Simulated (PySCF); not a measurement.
The aim was a calculation of HAl, triplet, geometry from GFN2-xTB (such geometries of metal compounds can be far from the true shape) (the spin is typed, not shown lowest) with PySCF with MP2/aug-cc-pVDZ.

Here is a job for PySCF.
```python
from pyscf import gto, scf, mp

mol = gto.Mole()
mol.atom = '''
    Al   -0.000000   -0.000000   -0.109892
    H     0.000000    0.000000    1.428602
'''
mol.basis = 'aug-cc-pvdz'
mol.charge = 0
mol.spin = 2
mol.verbose = 4
mol.build()

mf = scf.UHF(mol)
mf.max_cycles = 200
mf.conv_tol = 1e-2
mf.kernel()

pt = mp.MP2(mf)
pt.kernel()
print('E(MP2) = %.10f' % pt.e_tot)
```

What the program printed (banner, timings and long lists left out):

```
PySCF version 2.14.0

[INPUT] verbose = 4
[INPUT] num. atoms = 2
[INPUT] num. electrons = 14
[INPUT] charge = 0
[INPUT] spin (= nelec alpha-beta = 2S) = 2
[INPUT] symmetry False subgroup None
[INPUT] Mole.unit = angstrom
[INPUT] Symbol           X                Y                Z      unit          X                Y                Z       unit  Magmom
[INPUT]  1 Al     0.000000000000   0.000000000000  -0.109892000000 AA    0.000000000000   0.000000000000  -0.207665783281 Bohr   0.0
[INPUT]  2 H      0.000000000000   0.000000000000   1.428602000000 AA    0.000000000000   0.000000000000   2.699666521006 Bohr   0.0

nuclear repulsion = 4.47145308461392
number of shells = 13
number of NR pGTOs = 61
number of NR cGTOs = 36
basis = aug-cc-pvdz
ecp = {}

******** <class 'pyscf.scf.uhf.UHF'> ********
method = UHF
initial guess = minao
damping factor = 0
level_shift factor = 0
DIIS = <class 'pyscf.scf.diis.CDIIS'>
diis_start_cycle = 1
diis_space = 8
diis_damp = 0
SCF conv_tol = 0.01
SCF conv_tol_grad = None
SCF max_cycles = 50
direct_scf = True
direct_scf_tol = 1e-13
number electrons alpha = 8  beta = 6
<class 'pyscf.scf.uhf.UHF'> does not have attributes  max_cycles
Set gradient conv threshold to 0.1
init E= -242.25875575087

cycle= 1 E= -242.358186462155  delta_E= -0.0994  |g|= 0.119  |ddm|= 0.795
cycle= 2 E= -242.398463956135  delta_E= -0.0403  |g|= 0.0505  |ddm|= 0.384
cycle= 3 E= -242.407673854886  delta_E= -0.00921  |g|= 0.0241  |ddm|= 0.188
Extra cycle  E= -242.409558296199  delta_E= -0.00188  |g|= 0.0155  |ddm|= 0.0623
converged SCF energy = -242.409558296199  <S^2> = 2.0120826  2S+1 = 3.0080443

******** <class 'pyscf.mp.ump2.UMP2'> ********
nocc = (np.int64(8), np.int64(6)), nmo = (36, 36)
E(UMP2) = -242.452101684574  E_corr = -0.0425433883744335
E(SCS-UMP2) = -242.454424327022  E_corr = -0.0448660308230053
E_corr(same-spin) = -0.00713773295344016
E_corr(oppo-spin) = -0.0354056554209933
E(MP2) = -242.4521016846
```

**Question.** Find the mistake and give the fix.

**Answer.** mf.max_cycles is no attribute (max_cycle is), and conv_tol is loose. The run ends without an error, but with the wrong result: -242.45210 Eh against -242.45229 Eh for the correct input (0.117 kcal/mol). Signs: MP2 correlation energy -0.0425 Eh in place of -0.0413 Eh. Mend: drop both lines.
```diff
 mf = scf.UHF(mol)
-mf.max_cycles = 200
-mf.conv_tol = 1e-2
 mf.kernel()
```
